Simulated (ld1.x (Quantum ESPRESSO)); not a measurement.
Building the PAW potential for fermium (PBE, scalar-relativistic).

```json
{"Element": "fermium", "Generator": "ld1.x (Quantum ESPRESSO) 7.5", "Type": "PAW", "Functional": "PBE", "Relativity": "scalar-relativistic", "Frozen core": "[Rn]", "Valence charge": "14", "Reference configuration": "5f11 6d0 7s0 7p0 (charge +3)", "Partial waves": "7s (bound, empty): rcut 2.65, rcutus 3.15 bohr; 7s channel at -0.15 Ry: rcut 2.65, rcutus 3.15 bohr; 7p (bound, empty): rcut 2.85, rcutus 3.95 bohr; 7p channel at 0.1 Ry: rcut 2.85, rcutus 3.95 bohr; 6d (bound, empty): rcut 2.45, rcutus 2.80 bohr; 6d channel at -0.8 Ry: rcut 2.45, rcutus 2.80 bohr; 5f (bound): rcut 1.05, rcutus 1.45 bohr; 5f channel at 2.35 Ry: rcut 1.05, rcutus 1.45 bohr", "Local potential": "all-electron potential smoothed inside 2.10 bohr (lloc = -1)", "Core correction": "Bessel-smoothed model core, default radius (core density twice the valence density)", "Augmentation charge": "GAUSS, radius 1.15 bohr"}
```

All-electron outer shells of the reference configuration (PBE, scalar-relativistic, ld1.x):

```csv
shell,level (eV),outermost node (bohr),outermost maximum (bohr)
6s,-89.55,0.66,1.13
6p,-53.06,0.76,1.38
5f,-34.84,0.37,0.81
7s,-24.59,1.46,2.67
6d,-23.52,0.90,1.93
7p,-17.14,1.84,3.43
```

Does the generator finish with these settings?

Yes, a potential is produced and its reference levels are reproduced.

Estimate the cutoffs (Ry, on a coarse ladder) from which the occupation-weighted sum of valence levels, in a spherical-Bessel basis at the reference potential, stays within 10 and 1 mRy of its value at 400 Ry.

100 Ry and 160 Ry.

What does a ghost test show?

Ghost states, extra bound levels that the all-electron valence spectrum of the same l lacks: s at -102.3 eV, p at -33.4 eV. A true bound ghost makes a file unfit for plane-wave use.

Is the overlap operator S = 1 + Σ q|β⟩⟨β| positive definite (Bessel basis up to 400 Ry)?

Yes: its lowest eigenvalue is 0.16 (f channel).

Its largest configuration-test error is -855 meV (5f12 6d0 7s1 7p0). Test run stopped at test 5 of 7 (negative rho), 1 before it not solved. Not counted: 5f12 6d0 7s2 7p0 (solver errors, printed error -1754 eV).

Cost: the calculation behind this needed 2.9 s of wall time on one thread (processor not recorded).
